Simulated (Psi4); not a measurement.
HFOSe (SMILES O[Se]F), singlet, at a GFN2-xTB geometry.

Here is a job for Psi4.
```
memory 2 GB

molecule {
0 1
  Se    0.09634014   -0.00791666    0.40711553
  F    -0.08836816    1.36245012   -0.78926260
  O    -0.17139873   -1.31699401   -0.72908502
  H    -1.10906137   -1.45693277   -0.90588425
}

set basis aug-cc-pvdz

energy('pbe')
print_variables()
```

Problem. Give the dipole moment at the level Psi4 with PBE/aug-cc-pVDZ.

Solution. 2.19 D

Problem. What is the computed number of basis functions (PBE/aug-cc-pVDZ)?

Solution. 91

Problem. What is the computed total energy (PBE/aug-cc-pVDZ)?

Solution. -2576.6665 Eh

Problem. Predict the nuclear repulsion energy from PBE/aug-cc-pVDZ.

Solution. 198.6419 Eh

Problem. Roughly what does it cost on one core?

Solution. very roughly 12 core-seconds.
